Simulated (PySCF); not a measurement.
Job file and geometry (Å, from GFN2-xTB) of an NMR shielding run on `InChI=1S/C3H4BCl3Ge/c1-2-3-8(7)4(5)6/h8H,1H3/t8-/m1/s1`, GIAO PBE0/pcSseg-1 NMR shielding, non-relativistic, gas phase in PySCF 2.14.0, density-fitted response routines; density fitting, a coarse starting grid and PySCF grid level 2 are the driver's defaults:

```
$ OMP_NUM_THREADS=1 python probes_run.py task.json out

{"job": {"kind": "nmr", "xc": "PBE0", "basis": "pcSseg-1"}, "charge": 0, "multiplicity": 1}
C     -2.807412    -0.745404     0.042813
C     -1.485670    -0.174160    -0.073272
C     -0.383305     0.304624    -0.182849
Ge     1.368758     1.042049    -0.277528
Cl     1.440108     2.539197     1.229458
B      2.866878    -0.322509     0.088983
Cl     2.591334    -1.612061     1.165621
Cl     4.393187    -0.156527    -0.646441
H     -2.736420    -1.786365     0.356368
H     -3.318834    -0.696524    -0.917794
H     -3.385093    -0.190210     0.780851
H      1.457668     1.797204    -1.592238
```

Question: Write the output of this run.

Answer: 
```
coarse grid: 56976 points
cycle   1  E = -3597.9476896866  dE =  4.017e-01  |g| = 9.919e-01  |ddm| = 4.041e+00
cycle   2  E = -3597.8739396998  dE =  7.375e-02  |g| = 1.128e+00  |ddm| = 1.713e+00
cycle   3  E = -3598.0526393085  dE = -1.787e-01  |g| = 1.290e-01  |ddm| = 1.078e+00
cycle   4  E = -3598.0555063767  dE = -2.867e-03  |g| = 7.899e-02  |ddm| = 1.938e-01
cycle   5  E = -3598.0569448373  dE = -1.438e-03  |g| = 2.563e-02  |ddm| = 7.321e-02
cycle   6  E = -3598.0571030308  dE = -1.582e-04  |g| = 5.465e-03  |ddm| = 2.135e-02
cycle   7  E = -3598.0571098728  dE = -6.842e-06  |g| = 1.345e-03  |ddm| = 5.825e-03
final grid: 114600 points
cycle   8  E = -3598.0570677058  dE =  1.008e-07  |g| = 1.554e-03  |ddm| = 3.361e-03
cycle   9  E = -3598.0570669495  dE =  7.564e-07  |g| = 2.383e-03  |ddm| = 3.331e-03
cycle  10  E = -3598.0570681799  dE = -1.230e-06  |g| = 5.727e-04  |ddm| = 2.033e-03
cycle  11  E = -3598.0570682604  dE = -8.052e-08  |g| = 7.131e-05  |ddm| = 4.342e-04
cycle  12  E = -3598.0570682615  dE = -1.097e-09  |g| = 8.250e-06  |ddm| = 6.673e-05
cycle  13  E = -3598.0570682615  dE = -2.183e-11  |g| = 2.417e-06  |ddm| = 1.007e-05
converged SCF energy = -3598.0570682615

GIAO shielding tensors (ppm)
atom      isotropic    diamagn.    paramagn.     s11        s22        s33       span
  0 C      180.961     251.962     -71.001    172.103    172.666    198.114     26.011
  1 C       71.829     271.397    -199.568    -24.687    -20.329    260.502    285.189
  2 C      102.844     270.362    -167.518     12.778     23.098    272.656    259.878
  3 Ge    1439.465    2753.555   -1314.090   1377.019   1448.291   1493.084    116.065
  4 Cl    1001.800    1147.839    -146.040    933.006   1024.877   1047.517    114.511
  5 B       32.888     192.169    -159.281    -14.943     19.424     94.184    109.127
  6 Cl     568.637    1148.113    -579.476    204.414    593.099    908.400    703.986
  7 Cl     575.829    1145.639    -569.811    216.706    606.860    903.920    687.214
  8 H       29.600      29.364       0.236     24.202     28.308     36.290     12.088
  9 H       29.628      27.644       1.983     24.402     27.744     36.737     12.335
 10 H       29.544      27.833       1.711     24.371     27.913     36.347     11.976
 11 H       26.182      27.365      -1.183     20.131     20.724     37.692     17.561
```

Relativistic effects, spin–orbit coupling among them, are left out; they matter for Ge and for the light atoms bonded to it.

Size and cost of the density-fitted run: 201 basis functions, 28 s wall time on 1 thread of an Arm Neoverse V2, shared host; peak memory 0.92 GiB.
